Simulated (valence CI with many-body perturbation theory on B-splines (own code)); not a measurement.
## Forbidden lines of Og CXIV

Method: relativistic CI+MBPT: three valence electrons over a frozen Dirac-Fock core [He], a basis of 11 s, 11 p, 10 d, 8 f, 5 g, 2 h functions for each j, with the one-electron correlation potential Σ1, the two-electron term Σ2, the three-electron term Σ3, Breit, model QED; selected CI, second order for the rest, scaled by the run's own slope (own B-spline code, finite nucleus).

The last digits are not significant, and no measured levels were compared; by estimate large intervals hold to a few tenths of a per cent, small ones and those within an open d or f shell to about a per cent. The start configuration was taken from a lighter ion of the sequence.

Lines 51 to 100 of 119 in falling wavelength, among levels below 58070 eV, chosen from the decays that carry over 1 % of a level's rate. Wavelengths and rates use the calculated energies. Electric multipoles are in the length gauge, E1 and E2 with the static RPA response of the core. Weak lines are less certain than strong ones. Lines between different terms over intervals too small for the method are left out, as are lines whose strength nearly cancels.

Levels are named by their leading jj configuration (3d3/2^4 stands for four electrons in 3d with j = 3/2), which in mixed levels can hold well under half, so a name can repeat and another be missing. Letters in brackets count levels of one name in rising energy.

```csv
λ vac (nm),Upper,Lower,Type,A (s⁻¹),Branch %
0.03479,(2s 2p1/2 4f7/2) J=7/2 [b],(2s 2p1/2 2p3/2) J=5/2,E2,2.63e+13,1.1
0.03477,(2s^2 4f7/2) J=7/2,(2s^2 2p3/2) J=3/2,E2,1.15e+14,4.7
0.03152,(2s 2p1/2 5p3/2) J=5/2,(2s 2p1/2 2p3/2) J=5/2,E2,2.83e+12,1.2
0.03150,(2s^2 5p3/2) J=3/2,(2s^2 2p3/2) J=3/2,E2,4.98e+12,2.0
0.03148,(2p1/2^2 5f5/2) J=5/2,(2p1/2^2 2p3/2) J=3/2,E2,1.88e+13,1.4
0.03145,(2s 2p1/2 5f7/2) J=7/2 [a],(2s 2p1/2 2p3/2) J=3/2 [b],E2,2.18e+13,1.7
0.03143,(2s 2p1/2 5f7/2) J=5/2,(2s 2p1/2 2p3/2) J=1/2,E2,5.13e+13,4.0
0.03142,(2s 2p1/2 5f7/2) J=7/2 [b],(2s 2p1/2 2p3/2) J=3/2 [b],E2,4.25e+13,3.3
0.03142,(2s 2p1/2 5f7/2) J=5/2,(2s 2p1/2 2p3/2) J=3/2 [b],E2,1.63e+13,1.3
0.03141,(2p1/2^2 5f7/2) J=7/2,(2p1/2^2 2p3/2) J=3/2,E2,7.78e+13,6.0
0.03135,(2s 2p1/2 5f5/2) J=7/2,(2s 2p1/2 2p3/2) J=5/2,E2,1.52e+13,1.1
0.03133,(2s^2 5f5/2) J=5/2,(2s^2 2p3/2) J=3/2,E2,1.94e+13,1.4
0.03129,(2s 2p1/2 5f7/2) J=7/2 [a],(2s 2p1/2 2p3/2) J=3/2 [a],E2,5.69e+13,4.4
0.03128,(2s 2p1/2 5f7/2) J=9/2,(2s 2p1/2 2p3/2) J=5/2,E2,7.97e+13,6.2
0.03128,(2s 2p1/2 5f7/2) J=7/2 [b],(2s 2p1/2 2p3/2) J=5/2,E2,1.82e+13,1.4
0.03126,(2s 2p1/2 5f7/2) J=7/2 [b],(2s 2p1/2 2p3/2) J=3/2 [a],E2,1.76e+13,1.4
0.03126,(2s^2 5f7/2) J=7/2,(2s^2 2p3/2) J=3/2,E2,7.89e+13,6.2
0.03016,(2s 2p1/2 3p3/2) J=3/2 [a],(2s 2p1/2^2) J=1/2,E2,7.92e+12,1.8
0.03016,(2s 2p1/2 3p3/2) J=3/2 [a],(2s 2p1/2^2) J=1/2,M1,6.31e+12,1.4
0.03015,(2s 2p1/2 3p3/2) J=5/2,(2s 2p1/2^2) J=1/2,E2,2.42e+13,6.7
0.02999,(2s^2 3p3/2) J=3/2,(2s^2 2p1/2) J=1/2,E2,3.32e+13,6.8
0.02999,(2s^2 3p3/2) J=3/2,(2s^2 2p1/2) J=1/2,M1,8.02e+12,1.6
0.02997,(2s 2p3/2 3p3/2) J=7/2,(2s 2p1/2 2p3/2) J=5/2,E2,1.16e+13,3.1
0.02997,(2s 2p3/2 3p3/2) J=7/2,(2s 2p1/2 2p3/2) J=5/2,M1,8.61e+12,2.3
0.02995,(2s 2p3/2 3p3/2) J=7/2,(2s 2p1/2 2p3/2) J=3/2 [a],E2,1.93e+13,5.1
0.02995,(2s 2p3/2 3p3/2) J=3/2 [a],(2s 2p1/2 2p3/2) J=5/2,E2,2.36e+13,1.6
0.02993,(2s 2p3/2 3p3/2) J=5/2 [a],(2s 2p1/2 2p3/2) J=5/2,E2,1.91e+13,1.4
0.02992,(2s 2p3/2 3p3/2) J=1/2 [a],(2s 2p1/2 2p3/2) J=5/2,E2,2.37e+13,1.0
0.02991,(2s 2p3/2 3p3/2) J=1/2 [b],(2s 2p1/2 2p3/2) J=3/2 [b],E2,2.82e+13,1.1
0.02982,(2s 2p1/2 3d3/2) J=3/2 [a],(2s^2 2p1/2) J=1/2,E2,9.43e+13,2.1
0.02980,(2s 2p1/2 3d3/2) J=5/2,(2s^2 2p1/2) J=1/2,E2,2.61e+14,11.3
0.02978,(2p1/2^2 3d3/2) J=3/2,(2s 2p1/2^2) J=1/2,E2,3.24e+14,11.2
0.02977,(2s 2p1/2 6p3/2) J=5/2,(2s 2p1/2 2p3/2) J=5/2,E2,2.27e+12,1.4
0.02975,(2s^2 6p3/2) J=3/2,(2s^2 2p3/2) J=3/2,E2,3.13e+12,1.7
0.02974,(2s 2p3/2 3d3/2) J=5/2 [a],(2s^2 2p3/2) J=3/2,E2,1.45e+14,1.0
0.02973,(2s 2p3/2 3d3/2) J=7/2,(2s^2 2p3/2) J=3/2,E2,2.40e+14,1.8
0.02966,(2s^2 6f5/2) J=5/2,(2s^2 2p3/2) J=3/2,E2,2.89e+13,2.8
0.02962,(2s^2 6f7/2) J=7/2,(2s^2 2p3/2) J=3/2,E2,5.84e+13,7.8
0.02917,(2s 2p1/2 3d5/2) J=5/2 [b],(2s^2 2p1/2) J=1/2,E2,3.48e+14,3.1
0.02917,(2s 2p1/2 3d5/2) J=3/2,(2s^2 2p1/2) J=1/2,E2,4.07e+14,3.7
0.02917,(2p1/2^2 3d5/2) J=5/2,(2s 2p1/2^2) J=1/2,E2,3.16e+14,2.9
0.02462,(2s 2p1/2 4p3/2) J=3/2 [a],(2s 2p1/2^2) J=1/2,E2,6.21e+12,1.1
0.02460,(2s 2p1/2 4p3/2) J=5/2,(2s 2p1/2^2) J=1/2,E2,1.22e+13,4.3
0.02449,(2s^2 4p3/2) J=3/2,(2s^2 2p1/2) J=1/2,E2,1.55e+13,4.6
0.02442,(2s 2p1/2 4f5/2) J=5/2 [a],(2s 2p1/2^2) J=1/2,E2,4.46e+13,1.7
0.02441,(2s 2p1/2 4d3/2) J=3/2 [a],(2s^2 2p1/2) J=1/2,E2,3.33e+13,1.1
0.02440,(2s 2p1/2 4f5/2) J=5/2 [b],(2s 2p1/2^2) J=1/2,E2,5.66e+13,2.1
0.02440,(2s 2p1/2 4f5/2) J=3/2,(2s 2p1/2^2) J=1/2,E2,7.86e+13,3.0
0.02440,(2s 2p1/2 4d3/2) J=5/2,(2s^2 2p1/2) J=1/2,E2,6.66e+13,4.6
0.02439,(2p1/2^2 4d3/2) J=3/2,(2s 2p1/2^2) J=1/2,E2,1.09e+14,6.3
```

Cost: the calculation behind this took 2 min of wall time on one thread of Arm Neoverse V1. The host was shared with other jobs, which can slow a run.
